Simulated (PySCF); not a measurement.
Species: C6H11O2P.
Numbering: `[CH3:1][P:2]1(=[O:3])[CH2:4][CH2:5][C:6](=[O:7])[CH2:8][CH2:9]1` (hydrogens: H10, H11, H12 on C1; H13, H14 on C4; H15, H16 on C5; H17, H18 on C8; H19, H20 on C9)

The same species was optimised twice, with GFN2-xTB and with PBE0-D3(BJ)/def2-SVP (PySCF), and the same property calculations (PySCF, gas phase) were run on both structures.

```json
{"coordinate": "P2=O3 (Å)", "GFN2-xTB": "1.467", "PBE0-D3(BJ)/def2-SVP": "1.500", "change": "+0.033"}
{"coordinate": "C1–P2 (Å)", "GFN2-xTB": "1.831", "PBE0-D3(BJ)/def2-SVP": "1.811", "change": "-0.020"}
{"coordinate": "P2–C4 (Å)", "GFN2-xTB": "1.839", "PBE0-D3(BJ)/def2-SVP": "1.826", "change": "-0.013"}
{"coordinate": "P2–C9 (Å)", "GFN2-xTB": "1.839", "PBE0-D3(BJ)/def2-SVP": "1.826", "change": "-0.013"}
{"coordinate": "C6–C8 (Å)", "GFN2-xTB": "1.514", "PBE0-D3(BJ)/def2-SVP": "1.520", "change": "+0.006"}
{"coordinate": "C5–C6 (Å)", "GFN2-xTB": "1.514", "PBE0-D3(BJ)/def2-SVP": "1.520", "change": "+0.006"}
{"coordinate": "C8–C9 (Å)", "GFN2-xTB": "1.530", "PBE0-D3(BJ)/def2-SVP": "1.533", "change": "+0.003"}
{"coordinate": "C4–C5 (Å)", "GFN2-xTB": "1.530", "PBE0-D3(BJ)/def2-SVP": "1.533", "change": "+0.003"}
{"coordinate": "C6=O7 (Å)", "GFN2-xTB": "1.204", "PBE0-D3(BJ)/def2-SVP": "1.207", "change": "+0.003"}
{"coordinate": "C6–C8–C9 (°)", "GFN2-xTB": "110.2", "PBE0-D3(BJ)/def2-SVP": "113.6", "change": "+3.4"}
{"coordinate": "C4–C5–C6 (°)", "GFN2-xTB": "110.2", "PBE0-D3(BJ)/def2-SVP": "113.4", "change": "+3.2"}
{"coordinate": "C5–C6–C8 (°)", "GFN2-xTB": "114.7", "PBE0-D3(BJ)/def2-SVP": "116.8", "change": "+2.1"}
{"coordinate": "P2–C9–C8 (°)", "GFN2-xTB": "106.8", "PBE0-D3(BJ)/def2-SVP": "108.9", "change": "+2.1"}
{"coordinate": "P2–C4–C5 (°)", "GFN2-xTB": "106.8", "PBE0-D3(BJ)/def2-SVP": "108.8", "change": "+2.0"}
{"coordinate": "C5–C6–O7 (°)", "GFN2-xTB": "122.7", "PBE0-D3(BJ)/def2-SVP": "121.6", "change": "-1.1"}
{"coordinate": "C4–P2–C9 (°)", "GFN2-xTB": "101.1", "PBE0-D3(BJ)/def2-SVP": "100.0", "change": "-1.1"}
{"coordinate": "O7–C6–C8 (°)", "GFN2-xTB": "122.7", "PBE0-D3(BJ)/def2-SVP": "121.6", "change": "-1.1"}
```

Rotational constants: A = 2599, B = 1025, C = 951.0 MHz (GFN2-xTB) against A = 2657, B = 994.0, C = 917.4 MHz (PBE0-D3(BJ)/def2-SVP). Point groups within 0.08 Å: Cs and Cs.

On the GFN2-xTB structure: HOMO (eV) -7.30 [PBE0/pcSseg-1]; LUMO (eV) -0.70 [PBE0/pcSseg-1]; dipole (D) 3.00 [PBE0/pcSseg-1]; GIAO shielding of C1 (ppm) 167.8 [PBE0/pcSseg-1]; GIAO shielding of P2 (ppm) 316.1 [PBE0/pcSseg-1]; GIAO shielding of O3 (ppm) 246.8 [PBE0/pcSseg-1]; GIAO shielding of C4/C9 (mean) (ppm) 151.1 [PBE0/pcSseg-1]; GIAO shielding of C5/C8 (mean) (ppm) 147.6 [PBE0/pcSseg-1]; GIAO shielding of C6 (ppm) -28.5 [PBE0/pcSseg-1]; GIAO shielding of O7 (ppm) -353.8 [PBE0/pcSseg-1].

Problem. What do these properties become on the PBE0-D3(BJ)/def2-SVP structure?

Solution. 
| property | level | on GFN2-xTB | on PBE0-D3(BJ)/def2-SVP | change |
| --- | --- | --- | --- | --- |
| HOMO (eV) | PBE0/pcSseg-1 | -7.30 | -7.30 | 0.00 |
| LUMO (eV) | PBE0/pcSseg-1 | -0.70 | -0.72 | -0.02 |
| dipole (D) | PBE0/pcSseg-1 | 3.00 | 3.77 | +0.77 |
| energy, GFN2-xTB geometry as zero (kcal/mol) | PBE0/pcSseg-1 | 0.0 | -2.0 | -2.0 |
| GIAO shielding of C1 (ppm) | PBE0/pcSseg-1 | 167.8 | 167.6 | -0.2 |
| GIAO shielding of P2 (ppm) | PBE0/pcSseg-1 | 316.1 | 310.7 | -5.4 |
| GIAO shielding of O3 (ppm) | PBE0/pcSseg-1 | 246.8 | 242.7 | -4.1 |
| GIAO shielding of C4/C9 (mean) (ppm) | PBE0/pcSseg-1 | 151.1 | 152.7 | +1.6 |
| GIAO shielding of C5/C8 (mean) (ppm) | PBE0/pcSseg-1 | 147.6 | 146.2 | -1.4 |
| GIAO shielding of C6 (ppm) | PBE0/pcSseg-1 | -28.5 | -26.7 | +1.8 |
| GIAO shielding of O7 (ppm) | PBE0/pcSseg-1 | -353.8 | -365.1 | -11.3 |

The heavy atoms differ by 0.109 Å rms after alignment. Among bonds between heavy atoms P2=O3 changes most (+0.033 Å). Changes are differences of the printed values. Neither structure is proved a minimum here.

Wall-clock times with 20 atoms in the input: PBE0/pcSseg-1 NMR shielding (2 runs), 40 to 43 s each; PBE0-D3(BJ)/def2-SVP geometry optimisation, 2.5 min. They ran on one thread of Arm Neoverse V1. This isn't a like-for-like benchmark. The hosts were shared with other jobs.
